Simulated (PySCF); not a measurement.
Cl2MoO2 (SMILES [O]=[Mo](=[O])([Cl])[Cl]), singlet, geometry from GFN2-xTB (such geometries of metal compounds can be far from the true shape) (core potentials on Mo). Base run: PySCF with PBE0/def2-SV(P).

PySCF was given this input:
```python
from pyscf import gto, scf, dft

mol = gto.Mole()
mol.atom = '''
    Mo    0.298668   -0.055206    0.098626
    O     1.452282   -0.587896   -0.930250
    O     0.741126    0.182461    1.654554
    Cl   -0.459639    1.801845   -0.663469
    Cl   -1.310439   -1.474660    0.078957
'''
mol.basis = 'def2-sv(p)'
mol.ecp = {'Mo': 'def2-sv(p)'}
mol.charge = 0
mol.spin = 0
mol.verbose = 4
mol.build()

mf = dft.RKS(mol)
mf.xc = 'pbe0'
mf.kernel()
mf.analyze()
```

Variants of this job, named by their change:

| change | ΔE vs base (kcal/mol) | <S^2> | SCF cycles | dipole (D) |
|---|---|---|---|---|
| base | 0.000 | 0.000 | 12 | 1.18 |
| charge = -1; multiplicity = 2 | -38.94 | 0.753 | 14 | - |
| charge = 1; multiplicity = 4 | 353.3 | 3.786 | 18 | - |
| charge = 1; multiplicity = 4; reference = restricted open-shell | ? | 3.750 | 15 | - |
| charge = 2; multiplicity = 1 | 727.0 | 0.000 | 23 | - |
| charge = 0; multiplicity = 3 | 84.3 | 2.024 | 18 | 0.89 |
| reference = unrestricted | 0.000 | 0.000 | 12 | 1.18 |
| charge = 1; multiplicity = 2 | ? | ? | 19 | - |
| charge = 0; multiplicity = 5 | 205.5 | 6.038 | 19 | 0.51 |

Task: What belongs in the gaps?

Result: 
- charge = 1; multiplicity = 4; reference = restricted open-shell, ΔE vs base (kcal/mol): 358.1
- charge = 1; multiplicity = 2, ΔE vs base (kcal/mol): 281.4
- charge = 1; multiplicity = 2, <S^2>: 0.789

Open shells are given as the SCF converged; they aren't shown to be the lowest states, and a large step between rows can be another state.

All states are at the same geometry, so the differences are vertical. Another spin state of an ion may lie lower. Anions depend strongly on diffuse functions, and one that lies above the neutral species isn't bound at this level. A row whose <S^2> is well above S(S+1) is a mixture of spin states.
